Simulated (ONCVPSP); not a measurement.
## nobelium: excitation energies, all-electron against ONCV

nobelium, optimised norm-conserving Vanderbilt (ONCV), made with ONCVPSP 4.0.1 (PBE, fully relativistic). Core [Xe] 4f14 5d10, reference 5f14 6s2 6p6 7s2. Waves: 6s+7s: rc 2.20 bohr, ncon 3, nbas 6, qcut 4.2 1/bohr, 2 projectors; 6p: rc 2.25 bohr, ncon 4, nbas 8, qcut 6.5 1/bohr, 1 projector; d scattering state at 0.4 Ha: rc 1.85 bohr, ncon 5, nbas 10, qcut 5.3 1/bohr, 1 projector; 5f: rc 1.30 bohr, ncon 4, nbas 8, qcut 13 1/bohr, 3 projectors, debl 1.8 Ha. Local part: polynomial inside 1.10 bohr (lpopt 4, dvloc0 3 Ha). Core correction: Teter function, fcfact 2.5, rcfact 1.4.

Open shells are filled in proportion to 2j + 1.

In the d channel the program set the typed energies aside and used 0.050 Ha (j = l + 1/2; the other j can differ).

Energies are relative to the spin-unpolarised reference configuration 5f14 6s2 6p6 7s2; without spin polarisation the order of configurations can differ from experiment. Not all tests gave a result: 1 of 4 tests not solved or not reliable.

| valence configuration | charge | ΔE all-electron (eV) | error AE − PS (meV) |
| --- | --- | --- | --- |
| 5f14 6s2 6p6 7s1 | +1 | 6.913 | +1.0 |
| 5f14 6s2 6p6 7s0 | +2 | 19.873 | +1.7 |
| 5f13 6s2 6p6 7s0 | +3 | 48.195 | +74 |

Levels in the configuration 5f14 6s2 6p6 7s0:

| level | all-electron (eV) | pseudo (eV) |
| --- | --- | --- |
| 5f j=7/2 | -19.656 | -19.673 |
| 5f j=5/2 | -21.996 | -22.016 |
| 6s j=1/2 | -78.765 | -78.753 |
| 6p j=3/2 | -37.136 | -37.112 |
| 6p j=1/2 | -53.771 | -53.748 |

Note: no bound ghost flagged; GHOST(+) flagged for p3/2 at 29.2 eV, s at 29.2 eV.

Cost: the ONCVPSP run behind this took 9.1 s (wall time) on one thread (processor not recorded).
